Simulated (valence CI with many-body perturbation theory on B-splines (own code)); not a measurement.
Values are calculated unless marked as measured or tabulated.
# Basis-set convergence for No XXX

Level of theory: relativistic CI+MBPT: five valence electrons over a frozen Dirac-Fock core [Xe] 4f14, radial functions for each j: 7 s, 7 p, 8 d, 6 f, 4 g, 1 h, with the one-electron correlation potential Σ1 (screened to all orders), the two-electron term Σ2, the three-electron term Σ3, Breit, model QED; selected single and double excitations, second order for the rest (own B-spline code, finite nucleus).

The last digits are not significant, and no measured levels were compared; by estimate large intervals hold to a few tenths of a per cent, small ones and those within an open d or f shell to about a per cent. Among the levels kept, up to 290 cm⁻¹ of a level comes from second order outside the variational space, and about a tenth of that is noise between levels of different J, which matters for small intervals. Only levels of the ground parity were solved; by the run's estimate the other parity begins above the list, which can be wrong where configurations are misplaced.

The reference run has the lowest level (5d3/2^4 5d5/2) J=5/2 and an ionisation energy of 876.184 eV. Its largest variational space holds 19996 state functions.

Levels are named by their leading jj configuration (3d3/2^4 stands for four electrons in 3d with j = 3/2), which in mixed levels can hold well under half, so a name can repeat and another be missing. Letters in brackets count levels of one name in rising energy.

Changed runs:
A. basis 6 s, 6 p, 5 d, 5 f, 1 g
B. basis 5 s, 5 p, 4 d, 4 f

Excitation energies of the reference run in cm⁻¹, and shifts in cm⁻¹:

```tsv
Level	Reference	A	B
(5d3/2^3 5d5/2^2) J=5/2 [a]	141438	-292	-725
(5d3/2^3 5d5/2^2) J=7/2 [a]	166943	-157	+273
(5d3/2^3 5d5/2^2) J=3/2 [a]	170100	-88	+241
(5d3/2^3 5d5/2^2) J=11/2	173340	-36	+340
(5d3/2^3 5d5/2^2) J=9/2	182368	-72	+769
(5d3/2^3 5d5/2^2) J=5/2 [b]	189307	-73	+1068
(5d3/2^3 5d5/2^2) J=1/2	196453	+30	+1191
(5d3/2^3 5d5/2^2) J=7/2 [b]	198634	-18	+1280
(5d3/2^3 5d5/2^2) J=3/2 [b]	235019	+157	+1800
(5d3/2^2 5d5/2^3) J=5/2 [a]	306499	-342	-629
(5d3/2^2 5d5/2^3) J=7/2 [a]	325544	-309	+100
(5d3/2^2 5d5/2^3) J=11/2	329811	-184	+131
Ionisation energy (eV)	876.184	-0.074	-0.227
```

Time and hardware: 3 timed runs behind this needed 1.7 to 4.9 min of wall time each, on one thread of Arm Neoverse N1. The hosts were shared with other jobs, which can slow a run.
